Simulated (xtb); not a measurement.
C₂Cl₂O₂Pt (SMILES [O+]#[C-]->[Pt]([Cl])([Cl])<-[C-]#[O+]), singlet, from a rough starting geometry (GFN-xTB shapes and energies of metal compounds can be far from the true ones).

The xtb input:
```
$ xtb mol.xyz --gfn 2 --opt vtight --json

# file mol.xyz
7

Pt    -0.02090539    -0.02155864    -0.02703183
Cl     2.12600098    -0.85792681    -0.02761838
Cl    -2.12429569     0.85461536     0.00041362
O      1.14589806     2.71072652    -0.00316888
C      0.70781485     1.71166252     0.03606284
O     -1.13767758    -2.73492765    -0.02076137
C     -0.79025988    -1.73181856     0.01155396
```

Q: What dipole moment does xtb 6.7.1 with GFN2-xTB give?

A: 0.00 D

Q: Predict the total energy at the end of the optimisation from GFN2-xTB.

A: -26.0652 Eh

Q: Estimate the HOMO-LUMO gap that GFN2-xTB returns for this input.

A: 1.66 eV
